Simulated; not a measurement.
C₃H₉N₆Yb⁻, that is Yb(fmdH)3 with one electron more. Charge -1, multiplicity 3. Geometry PBE-D4/def2-SVP, that of the neutral doublet.

Cartesian coordinates in Å:
```
Yb 0.0918 -0.0323 -0.1594
N 0.5844 2.0697 0.7841
C 0.9046 1.5161 1.9553
N 1.0899 0.1990 1.9848
H 0.4012 3.0744 0.8386
H 0.9975 2.1365 2.8823
H 1.2534 -0.1755 2.9223
N 0.3870 0.2931 -2.4842
C 1.4417 -0.5200 -2.5209
N 1.8232 -1.0886 -1.3780
H 0.1205 0.6735 -3.3949
H 1.9877 -0.7183 -3.4775
H 2.6563 -1.6753 -1.4607
N -2.2605 0.2237 0.0631
C -2.3656 -0.9893 0.5992
N -1.3153 -1.8056 0.4934
H -3.0646 0.8286 0.2457
H -3.2952 -1.3091 1.1343
H -1.4380 -2.7007 0.9727
```

In the def2 sets Yb takes a core potential; there is no spin–orbit coupling. With an open 4f shell the SCF may have ended on a state above the lowest. At PBE-D4/def2-TZVP, PBE0-D4/def2-TZVP, BHLYP-D4/def2-TZVP the highest occupied level of the charge -1 triplet lies above zero (up to 2.31 eV). By energy differences it is unbound by 1.00 eV (vertical, against the charge 0 doublet, at PBE-D4/def2-TZVP) and held by the finite basis. At PBE0-D4/def2-TZVP a singlet of charge -1 lies 1.30 eV below the triplet at the same geometry.

(1) Estimate the α-spin orbital energies around the gap (eV) with PBE-D4/def2-TZVP, PBE0-D4/def2-TZVP, BHLYP-D4/def2-TZVP.

## Answers

(1) 
```
orbital  PBE-D4/def2-TZVP  PBE0-D4/def2-TZVP  BHLYP-D4/def2-TZVP
 HOMO−5             -2.34              -4.56               -5.95
 HOMO−4             -2.30              -4.35               -5.69
 HOMO−3             -1.93              -3.33               -4.48
 HOMO−2             -1.92              -3.04               -4.10
 HOMO−1             -1.76              -2.73               -3.75
   HOMO              2.31               2.18                2.13
   LUMO              2.48               2.93                3.43
 LUMO+1              2.53               3.17                3.73
 LUMO+2              2.74               3.25                3.82
 LUMO+3              2.75               3.43                4.36
 LUMO+4              2.87               3.68                4.80
 LUMO+5              3.22               4.21                5.00
 β HOMO             -1.61              -2.72               -3.75
 β LUMO             -1.25               0.89                3.39
```

Wall times with 19 atoms in the input: PBE-D4/def2-TZVP single point, 88 s; BHLYP-D4/def2-TZVP single point, 4.8 min; PBE0-D4/def2-TZVP single point, 5.6 min. They ran on 4 threads of Arm Neoverse V1. Launch command: `dft run in.yaml --threads 4 --pin off --events-out ev --progress --plain --max-ram 6963MiB`. This isn't a like-for-like benchmark. The hosts were shared with other jobs. The program was a development build.
